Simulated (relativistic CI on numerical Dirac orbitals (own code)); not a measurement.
# Ra39+: computed level list

Computed by Dirac-Coulomb-Breit CI, KLI orbitals optimised for each configuration, model QED (radiative potential, 1s self-energy scaled to tabulated hydrogen-like ionisation energies), unscaled Slater integrals (own radial code, finite nucleus).

CI space (outside the closed core [Ar] 3d10): 4s²4p⁶4d¹⁰4f³, 4s²4p⁶4d⁹4f⁴, 4s²4p⁶4d¹⁰4f²5s, 4s²4p⁵4d¹⁰4f⁴, 4s²4p⁶4d¹⁰4f²5p, 4s²4p⁶4d¹⁰4f5s², 4s4p⁶4d¹⁰4f⁴, 4s²4p⁶4d¹⁰4f5s5p, 4s²4p⁶4d¹⁰4f²5d, 4s²4p⁶4d⁹4f³5s, 4s²4p⁶4d⁹4f²5s², 4s²4p⁶4d¹⁰4f²6s, 4s4p⁶4d¹⁰4f²5s². Levels of other configurations are missing.

The lowest level is 4s²4p⁶4d¹⁰4f³ ⁴I°9/2, with 68 % of that term; Hund's rules for 4s²4p⁶4d¹⁰4f³ give ⁴I° with J = 9/2, in agreement.

| No. | Configuration | Term | J | E (cm⁻¹) | % | Lifetime (s) |
| --- | --- | --- | --- | --- | --- | --- |
| 1 | 4s²4p⁶4d¹⁰4f³ | ⁴I° | 9/2 | 0 | 68 |  |
| 2 | 4s²4p⁶4d¹⁰4f³ | ⁴F° | 3/2 | 55770 | 42 |  |
| 3 | 4s²4p⁶4d¹⁰4f³ | ⁴I° | 11/2 | 74926 | 90 | 7.35e-05 |
| 4 | 4s²4p⁶4d¹⁰4f³ | ⁴G° | 5/2 | 88402 | 48 | 1.01e-02 |
| 5 | 4s²4p⁶4d¹⁰4f³ | ²G° | 9/2 | 106577 | 35 | 9.80e-05 |
| 6 | 4s²4p⁶4d¹⁰4f³ | ⁴I° | 13/2 | 117275 | 58 | 5.05e-04 |
| 7 | 4s²4p⁶4d¹⁰4f³ | ⁴F° | 5/2 | 125739 | 63 | 1.56e-04 |
| 8 | 4s²4p⁶4d¹⁰4f³ | ⁴S° | 3/2 | 127629 | 43 | 1.68e-04 |
| 9 | 4s²4p⁶4d¹⁰4f³ | ²G° | 7/2 | 128297 | 53 | 4.49e-04 |
| 10 | 4s²4p⁶4d¹⁰4f³ | ²K° | 15/2 | 144721 | 44 | 3.35e-03 |
| 11 | 4s²4p⁶4d¹⁰4f³ | ⁴G° | 7/2 | 150592 | 65 | 1.29e-04 |
| 12 | 4s²4p⁶4d¹⁰4f³ | ²H° | 11/2 | 170784 | 42 | 4.24e-04 |
| 13 | 4s²4p⁶4d¹⁰4f³ | ⁴D° | 1/2 | 171334 | 56 | 1.27e-04 |
| 14 | 4s²4p⁶4d¹⁰4f³ | ⁴D° | 3/2 | 172522 | 43 | 2.25e-04 |
| 15 | 4s²4p⁶4d¹⁰4f³ | ⁴D° | 5/2 | 174153 | 40 | 1.07e-04 |
| 16 | 4s²4p⁶4d¹⁰4f³ | ⁴F° | 9/2 | 179670 | 33 | 2.92e-04 |
| 17 | 4s²4p⁶4d¹⁰4f³ | ²K° | 13/2 | 180527 | 54 | 4.36e-05 |
| 18 | 4s²4p⁶4d¹⁰4f³ | ⁴G° | 9/2 | 205469 | 38 | 5.05e-05 |
| 19 | 4s²4p⁶4d¹⁰4f³ | ²L° | 15/2 | 209236 | 51 | 8.85e-05 |
| 20 | 4s²4p⁶4d¹⁰4f³ | ⁴F° | 7/2 | 210442 | 44 | 5.73e-05 |
| 21 | 4s²4p⁶4d¹⁰4f³ | ²H° | 11/2 | 214342 | 75 | 8.89e-05 |
| 22 | 4s²4p⁶4d¹⁰4f³ | ²D° | 3/2 | 222554 | 34 | 5.56e-05 |
| 23 | 4s²4p⁶4d¹⁰4f³ | ²D° | 5/2 | 236906 | 73 | 7.63e-05 |
| 24 | 4s²4p⁶4d¹⁰4f³ | ²H° | 9/2 | 244910 | 54 | 6.50e-05 |
| 25 | 4s²4p⁶4d¹⁰4f³ | ⁴G° | 11/2 | 248998 | 48 | 9.75e-05 |
| 26 | 4s²4p⁶4d¹⁰4f³ | ⁴D° | 7/2 | 250858 | 79 | 1.41e-04 |
| 27 | 4s²4p⁶4d¹⁰4f³ | ²P° | 1/2 | 252616 | 56 | 9.18e-05 |
| 28 | 4s²4p⁶4d¹⁰4f³ | ²I° | 13/2 | 258789 | 90 | 1.34e-04 |
| 29 | 4s²4p⁶4d¹⁰4f³ | ²L° | 17/2 | 265087 | 100 | 1.48e-04 |
| 30 | 4s²4p⁶4d¹⁰4f³ | ²D° | 3/2 | 267642 | 47 | 4.08e-05 |
| 31 | 4s²4p⁶4d¹⁰4f³ | ²F° | 5/2 | 280837 | 51 | 2.99e-05 |
| 32 | 4s²4p⁶4d¹⁰4f³ | ²K° | 15/2 | 291328 | 56 | 3.92e-05 |
| 33 | 4s²4p⁶4d¹⁰4f³ | ²G° | 9/2 | 296071 | 63 | 4.60e-05 |
| 34 | 4s²4p⁶4d¹⁰4f³ | ²G° | 7/2 | 319824 | 46 | 9.06e-05 |
| 35 | 4s²4p⁶4d¹⁰4f³ | ²F° | 7/2 | 325963 | 55 | 7.13e-05 |
| 36 | 4s²4p⁶4d¹⁰4f³ | ²G° | 9/2 | 331171 | 73 | 6.26e-05 |
| 37 | 4s²4p⁶4d¹⁰4f³ | ²D° | 3/2 | 331585 | 47 | 3.42e-05 |
| 38 | 4s²4p⁶4d¹⁰4f³ | ²H° | 11/2 | 332981 | 56 | 3.57e-05 |
| 39 | 4s²4p⁶4d¹⁰4f³ | ²D° | 5/2 | 355070 | 59 | 3.59e-05 |
| 40 | 4s²4p⁶4d¹⁰4f³ | ²F° | 5/2 | 443350 | 94 | 3.55e-05 |
| 41 | 4s²4p⁶4d¹⁰4f³ | ²F° | 7/2 | 445041 | 74 | 1.98e-05 |
| 42 | 4d⁹4f⁴(3H) | ⁴H | 9/2 | 2199506 | 21 | 8.86e-10 |
| 43 | 4d⁹4f⁴(5I) | ⁶H | 7/2 | 2208051 | 25 | 5.29e-10 |
| 44 | 4d⁹4f⁴(5I) | ⁶H | 5/2 | 2227184 | 35 | 9.57e-10 |
| 45 | 4d⁹4f⁴(5I) | ⁶K | 11/2 | 2229128 | 19 | 9.57e-10 |

Energies count from the lowest computed level; ° marks odd parity; lifetimes are radiative, by E1, M1, E2, M2 decay to levels of this space only; some are left blank where a channel outside the calculation adds to the decay or the decay crosses a small, uncertain gap. Percentages are summed over parent terms; the parents shown are those of the largest component, closed shells are left out there.

The mean weight of the leading LS term, summed over parents, in these 45 levels is 54 %, and that of the leading jj configuration (from the same eigenvectors) 84 %, so jj coupling describes them better and the LS labels are nominal.

At this charge energies of transitions that change n are usually good to better than 1 %, and those within a shell (Δn = 0) to a few per cent. Terms inside the open d or f shell come out 10 to 20 % too wide with unscaled integrals.

LS names give the leading component of a level, which can be under half, so a name can repeat, a term be missing and a line seem to break the LS rules.

The calculation behind this needed 2 s of wall time on one thread (processor not recorded).
